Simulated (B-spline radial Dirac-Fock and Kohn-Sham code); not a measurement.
# Magnetic form factor of the 4f shell of Ac³⁴⁺

System: actinium as Ac³⁴⁺ in the configuration [Kr] 4d10 4f9.

Model: configuration-average Dirac-Fock orbitals. Program: an atomic code on a B-spline grid. ⟨j_K⟩ is the integral of the 4f radial density with the spherical Bessel function j_K(4πsr), s = sin θ/λ.

Hund's rules give S = 5/2, L = 5, J = 15/2 for 4f9, so g = 1.333, and the dipole approximation is F = ⟨j0⟩ + C₂⟨j2⟩ with C₂ = (2 − g)/g = 0.500.

```
s (Å⁻¹)    ⟨j0⟩    ⟨j2⟩    ⟨j4⟩    ⟨j6⟩  F (dipole)
      0  1.0000  0.0000  0.0000  0.0000      1.0000
   0.09  0.9921  0.0032  0.0000  0.0000      0.9937
    0.1  0.9902  0.0039  0.0000  0.0000      0.9922
   0.13  0.9835  0.0066  0.0000  0.0000      0.9868
   0.16  0.9752  0.0099  0.0000  0.0000      0.9801
   0.19  0.9652  0.0138  0.0001  0.0000      0.9721
   0.24  0.9450  0.0217  0.0002  0.0000      0.9559
   0.29  0.9207  0.0312  0.0004  0.0000      0.9363
   0.36  0.8804  0.0466  0.0009  0.0000      0.9037
   0.44  0.8265  0.0666  0.0020  0.0000      0.8599
   0.54  0.7502  0.0940  0.0042  0.0001      0.7972
   0.66  0.6502  0.1276  0.0086  0.0004      0.7140
   0.81  0.5211  0.1665  0.0171  0.0011      0.6043
      1  0.3657  0.2043  0.0324  0.0032      0.4678
   1.23  0.2086  0.2265  0.0554  0.0082      0.3218
   1.51  0.0758  0.2202  0.0835  0.0185      0.1859
```

Radial moments of the shell: ⟨r²⟩ = 0.1332, ⟨r⁴⟩ = 0.02909, ⟨r⁶⟩ = 0.009491 in powers of bohr.

Values without a named source are computed, but for edge energies of neutral atoms, which are taken from tables.
